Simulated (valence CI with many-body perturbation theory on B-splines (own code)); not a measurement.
Forbidden lines of Cf²⁶⁺

Level of theory: relativistic CI+MBPT: four valence electrons over a frozen Dirac-Fock core [Xe] 4f14, radial functions for each j: 7 s, 7 p, 8 d, 6 f, 4 g, 1 h, with the one-electron correlation potential Σ1, the two-electron term Σ2, the three-electron term Σ3, Breit, model QED; selected CI, second order for the rest, scaled by the run's own slope (own B-spline code, finite nucleus).

The last digits are not significant, and no measured levels were compared; by estimate large intervals hold to a few tenths of a per cent, small ones and those within an open d or f shell to about a per cent. Excitations out of the core, of the other parity, are not computed and may begin above about 93 eV (a cautious bound); beyond it only levels of the ground parity were kept, without lifetimes.

Lines 51 to 100 of 120 in falling wavelength, among levels below 93.00 eV, chosen from the decays that carry over 1 % of a level's rate. Wavelengths and rates use the calculated energies. Electric multipoles are in the length gauge, E1 and E2 with the static RPA response of the core. S is in atomic units (e²a₀⁴ for E2 and M2, e²a₀⁶ for E3), for M1 in squared Bohr magnetons. Weak lines are less certain than strong ones. Lines between different terms over intervals too small for the method are left out, as are lines whose strength nearly cancels. The highest levels of a list are the least certain.

Levels are named by their leading jj configuration (3d3/2^4 stands for four electrons in 3d with j = 3/2), which in mixed levels can hold well under half, so a name can repeat and another be missing. Letters in brackets count levels of one name in rising energy.

```
λ vac (Å)                      Upper                      Lower  Type   A (s⁻¹)  S (a.u.)
    755.3    (5d3/2 5d5/2^3) J=3 [a]  (5d3/2^2 5d5/2^2) J=3 [a]    M1  3.25e+04  3.64e+00
    753.9  (5d3/2^2 5d5/2^2) J=2 [a]        (5d3/2^3 5d5/2) J=1    M1  5.33e+04  4.23e+00
    753.6    (5d3/2 5d5/2^3) J=4 [a]  (5d3/2^2 5d5/2^2) J=4 [a]    M1  5.76e+04  8.23e+00
    751.0    (5d3/2 5d5/2^3) J=4 [b]  (5d3/2^2 5d5/2^2) J=4 [c]    M1  1.40e+04  1.98e+00
    749.5  (5d3/2^2 5d5/2^2) J=2 [b]        (5d3/2^3 5d5/2) J=3    M1  1.92e+02  1.50e-02
    735.7  (5d3/2^2 5d5/2^2) J=3 [b]        (5d3/2^3 5d5/2) J=2    M1  8.02e+02  8.29e-02
    735.6    (5d3/2 5d5/2^3) J=2 [a]  (5d3/2^2 5d5/2^2) J=3 [b]    M1  2.19e+04  1.62e+00
    735.5        (5d3/2 5d5/2^3) J=5      (5d3/2^2 5d5/2^2) J=5    M1  1.25e+04  2.03e+00
    735.3              (5d5/2^4) J=2    (5d3/2 5d5/2^3) J=3 [b]    M1  8.88e+03  6.55e-01
    734.3    (5d3/2 5d5/2^3) J=3 [b]  (5d3/2^2 5d5/2^2) J=2 [b]    M1  9.70e+03  9.96e-01
    732.3              (5d5/2^4) J=4        (5d3/2 5d5/2^3) J=5    M1  1.47e+04  1.92e+00
    726.9    (5d3/2 5d5/2^3) J=1 [b]  (5d3/2^2 5d5/2^2) J=2 [c]    M1  1.95e+04  8.32e-01
    724.9    (5d3/2 5d5/2^3) J=3 [b]  (5d3/2^2 5d5/2^2) J=4 [b]    M1  7.21e+03  7.13e-01
    721.2    (5d3/2 5d5/2^3) J=3 [c]  (5d3/2^2 5d5/2^2) J=2 [c]    M1  1.42e+04  1.38e+00
    721.1        (5d3/2 5d5/2^3) J=6      (5d3/2^2 5d5/2^2) J=5    M1  2.12e+04  3.84e+00
    719.6  (5d3/2^2 5d5/2^2) J=3 [b]        (5d3/2^3 5d5/2) J=4    M1  1.94e+04  1.88e+00
    713.4  (5d3/2^2 5d5/2^2) J=2 [b]        (5d3/2^3 5d5/2) J=2    M1  9.38e+03  6.32e-01
    712.0    (5d3/2 5d5/2^3) J=3 [b]  (5d3/2^2 5d5/2^2) J=3 [b]    M1  2.12e+04  1.99e+00
    711.8              (5d5/2^4) J=2    (5d3/2 5d5/2^3) J=2 [a]    M1  3.17e+04  2.12e+00
    711.6    (5d3/2 5d5/2^3) J=3 [a]  (5d3/2^2 5d5/2^2) J=2 [a]    M1  5.26e+04  4.92e+00
    706.9  (5d3/2^2 5d5/2^2) J=4 [b]        (5d3/2^3 5d5/2) J=4    M1  2.31e+02  2.72e-02
    702.3        (5d3/2^3 5d5/2) J=2              (5d3/2^4) J=0    E2  9.26e+01  7.06e-02
    697.3    (5d3/2 5d5/2^3) J=2 [a]      (5d3/2^2 5d5/2^2) J=1    M1  9.04e+03  5.69e-01
    677.7    (5d3/2 5d5/2^3) J=2 [b]  (5d3/2^2 5d5/2^2) J=2 [c]    M1  2.18e+04  1.26e+00
    675.2        (5d3/2 5d5/2^3) J=5  (5d3/2^2 5d5/2^2) J=4 [a]    M1  7.50e+03  9.41e-01
    665.5    (5d3/2 5d5/2^3) J=1 [a]  (5d3/2^2 5d5/2^2) J=2 [a]    M1  4.65e+04  1.53e+00
    665.3              (5d5/2^4) J=4    (5d3/2 5d5/2^3) J=3 [a]    M1  3.79e+04  3.73e+00
    660.9    (5d3/2 5d5/2^3) J=1 [a]  (5d3/2^2 5d5/2^2) J=0 [a]    M1  4.24e+04  1.36e+00
    658.0              (5d5/2^4) J=4    (5d3/2 5d5/2^3) J=4 [a]    M1  6.00e+04  5.71e+00
    631.2  (5d3/2^2 5d5/2^2) J=2 [c]        (5d3/2^3 5d5/2) J=3    M1  3.65e+04  1.70e+00
    630.5              (5d5/2^4) J=0    (5d3/2 5d5/2^3) J=1 [b]    M1  1.08e+05  1.00e+00
    629.4              (5d5/2^4) J=2    (5d3/2 5d5/2^3) J=1 [a]    M1  4.38e+04  2.03e+00
    622.9    (5d3/2 5d5/2^3) J=2 [a]  (5d3/2^2 5d5/2^2) J=3 [a]    M1  1.99e+04  8.91e-01
    615.1    (5d3/2 5d5/2^3) J=1 [b]  (5d3/2^2 5d5/2^2) J=2 [b]    M1  1.49e+03  3.87e-02
    614.5        (5d3/2 5d5/2^3) J=0      (5d3/2^2 5d5/2^2) J=1    M1  4.15e+04  3.57e-01
    605.9    (5d3/2 5d5/2^3) J=3 [b]  (5d3/2^2 5d5/2^2) J=3 [a]    M1  6.07e+03  3.51e-01
    605.4  (5d3/2^2 5d5/2^2) J=2 [c]        (5d3/2^3 5d5/2) J=2    M1  1.24e+04  5.09e-01
    604.6    (5d3/2 5d5/2^3) J=3 [c]  (5d3/2^2 5d5/2^2) J=4 [b]    M1  2.26e+03  1.29e-01
    598.8    (5d3/2 5d5/2^3) J=3 [b]  (5d3/2^2 5d5/2^2) J=4 [a]    M1  6.92e+03  3.86e-01
    598.1  (5d3/2^2 5d5/2^2) J=4 [c]        (5d3/2^3 5d5/2) J=3    M1  1.28e+04  9.16e-01
    593.0              (5d5/2^4) J=2    (5d3/2 5d5/2^3) J=3 [a]    M1  3.18e+04  1.23e+00
    589.5  (5d3/2^2 5d5/2^2) J=2 [b]        (5d3/2^3 5d5/2) J=1    M1  1.72e+03  6.54e-02
    584.2    (5d3/2 5d5/2^3) J=4 [b]  (5d3/2^2 5d5/2^2) J=3 [b]    M1  1.50e+04  9.97e-01
    579.5    (5d3/2 5d5/2^3) J=2 [b]  (5d3/2^2 5d5/2^2) J=2 [b]    M1  1.44e+03  5.20e-02
    577.5    (5d3/2 5d5/2^3) J=3 [b]  (5d3/2^2 5d5/2^2) J=2 [a]    M1  1.33e+03  6.63e-02
    573.8    (5d3/2 5d5/2^3) J=1 [b]      (5d3/2^2 5d5/2^2) J=1    M1  1.01e+04  2.13e-01
    565.6    (5d3/2 5d5/2^3) J=2 [b]  (5d3/2^2 5d5/2^2) J=3 [b]    M1  4.48e+03  1.50e-01
    542.7    (5d3/2 5d5/2^3) J=2 [b]      (5d3/2^2 5d5/2^2) J=1    M1  9.78e+03  2.90e-01
    538.8    (5d3/2 5d5/2^3) J=4 [b]      (5d3/2^2 5d5/2^2) J=5    M1  1.88e+04  9.83e-01
    524.8  (5d3/2^2 5d5/2^2) J=2 [d]        (5d3/2^3 5d5/2) J=3    M1  6.41e+02  1.72e-02
```

The run behind this took 3.9 min of wall time on one thread of Intel Xeon at 2.3 GHz. The host was shared, so the time is rough.
